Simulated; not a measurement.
Reactions of orthosilicic acid, H₄O₄Si.

Gas-phase electronic energies from the program, PBE0-D4/def2-TZVP geometries. CCSD(T)/CBS is the MP2 limit (def2-TZVPP, def2-QZVPP) plus CCSD(T) − MP2 in def2-TZVPP, frozen cores. This one scheme is used for every species. Double bonds are as drawn, so ΔE can hold a change between cis and trans. DFT in def2-TZVPP. Open shells (•) are unrestricted, without spin–orbit coupling. def2 core potentials past Kr. For Se, Ta outer-core shells are correlated without core-valence functions, which leaves a few kJ/mol of doubt a bond. Scalar relativity is left out up to krypton. One conformer a species, not always the lowest.

```json
{"reaction": "`O[Si](O)(O)O` + `[SiH3]`• → `[O][Si](O)(O)O`• + SiH₄", "CCSD(T)/CBS(def2) (eV)": "1.44"}
{"reaction": "`O[Si](O)(O)O` → `[OH]`• + `O[Si](O)O`•", "CCSD(T)/CBS(def2) (eV)": "?"}
{"reaction": "`O[Si](O)(O)O` + `BO[SiH](S)Cl` → `BO[Si](O)(O)O` + `O[SiH](S)Cl`", "CCSD(T)/CBS(def2) (eV)": "0.02"}
{"reaction": "`O[Si](O)(O)O` + H₂Se → `O[Si](O)(O)[SeH]` + H₂O", "CCSD(T)/CBS(def2) (eV)": "0.55"}
{"reaction": "`O[Si](O)(O)O` + `C/N=C(\\C)N` → `N[Si](O)(O)O` + `C/N=C(\\C)O`", "CCSD(T)/CBS(def2) (eV)": "0.48"}
{"reaction": "`O[Si](O)(O)O` + `CCC[SiH2]O` → `O[SiH2]C[Si](O)(O)O` + `CCO`", "CCSD(T)/CBS(def2) (eV)": "1.28"}
{"reaction": "`O[Si](O)(O)O` + HCl → `O[Si](O)(O)Cl` + H₂O", "CCSD(T)/CBS(def2) (eV)": "?"}
{"reaction": "`O[Si](O)(O)O` + `[O]=[Ta]([OH])([OH])[F]` → `O[Si](O)(O)F` + `[O]=[Ta]([OH])([OH])[OH]`", "CCSD(T)/CBS(def2) (eV)": "?"}
{"reaction": "`O[Si](O)(O)O` + `CC(=N)O[SiH2]O` → `O[SiH2]O[Si](O)(O)O` + `CC(=N)O`", "CCSD(T)/CBS(def2) (eV)": "-0.20"}
{"reaction": "`O[Si](O)(O)O` + `C=CSC#CO` → `C=CS[Si](O)(O)O` + `OC#CO`", "CCSD(T)/CBS(def2) (eV)": "1.50"}
```

**Question.** Fill in the missing values. (An estimate is asked.)

**Answer.** The calculation gave: `O[Si](O)(O)O` → `[OH]`• + `O[Si](O)O`•: +6.23 eV; `O[Si](O)(O)O` + HCl → `O[Si](O)(O)Cl` + H₂O: +0.11 eV; `O[Si](O)(O)O` + `[O]=[Ta]([OH])([OH])[F]` → `O[Si](O)(O)F` + `[O]=[Ta]([OH])([OH])[OH]`: +0.34 eV.

Largest T1 diagnostic: 0.020, for `[O]=[Ta]([OH])([OH])[F]`.

Wall times of runs on species here (2 to 15 atoms): PBE0-D4/def2-TZVPP single point (29 runs), 0.2 to 11 s each on 2 to 4 threads, plus one NVIDIA H100 GPU for 4 of the runs; MP2/def2-QZVPP single point (22 runs), 4.3 to 37 s each on 2 to 4 threads, plus one NVIDIA H100 GPU for 4 of the runs; PBE0-D4/def2-TZVP relaxation (29 runs), 0.65 s to 1.7 min each on 2 to 4 threads, plus one NVIDIA H100 GPU for 4 of the runs; PBE0-D4/def2-TZVP vibrational analysis (21 runs), 0.8 s to 4.1 min each on 2 to 4 threads. They ran on various AMD EPYC, Arm Neoverse and Intel Xeon processors (where recorded). Some hosts and some GPUs were shared with other jobs. The program was a development build.
